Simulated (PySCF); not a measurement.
Compound: W(CO)6, C6O6W (singlet state).
Cartesian coordinates in Å at the PBE0-D3(BJ)/def2-SVP level; atoms count from 1:
```
atom  x, y, z in Å
W1     0.0029   -0.0042    0.0018
C2    -0.0161   -0.0150    2.0741
O3    -0.0304   -0.0209    3.2159
C4     0.0196    0.0075   -2.0703
O5     0.0295    0.0152   -3.2121
C6     2.0754    0.0020    0.0203
O7     3.2172    0.0053    0.0312
C8    -2.0692   -0.0097   -0.0178
O9    -3.2110   -0.0139   -0.0311
C10    0.0024    2.0678    0.0120
O11   -0.0001    3.2096    0.0177
C12    0.0043   -2.0770   -0.0077
O13    0.0061   -3.2187   -0.0118
```

The calculation used PBE0-D3(BJ)/def2-SVP geometry optimisation, gas phase, def2 core potentials past Kr in PySCF.

Take the most abundant isotopes and a rigid rotor. 

**Question.** What are A, B and C (MHz)?

**Answer.** Ia = 866.17, Ib = 867.01, Ic = 868.22 u·Å²; 505379 MHz·u·Å²/I gives A = 583.5, B = 582.9, C = 582.1 MHz.

**Question.** What kind of rotor is it?

**Answer.** A spherical top, as the point group Oh requires three equal moments; the computed ones differ by 0.24 % because the geometry is symmetric only within the optimiser's tolerance.

The point group Oh allows no dipole (computed: 0.01 D), so a rigid rotor has no electric-dipole lines.

**Question.** Estimate the classical rotational partition function at 200 K, 298.15 K and 500 K.

**Answer.** Point group Oh, symmetry number σ = 24; q = (√π/σ)·√((kT/h)³/(ABC)), k/h = 20836.6 MHz/K: 44700 at 200 K, 81300 at 298.15 K, 177000 at 500 K.

No frequency check. No vibrational averaging or centrifugal distortion is included, and the geometry carries the error of its method.

Timing: the PBE0-D3(BJ)/def2-SVP geometry optimisation behind this (13 atoms in its input) took 3.8 min of wall time on one thread of Intel Xeon Platinum 8488C, with a peak memory of 1 GiB. The host was shared with other jobs.
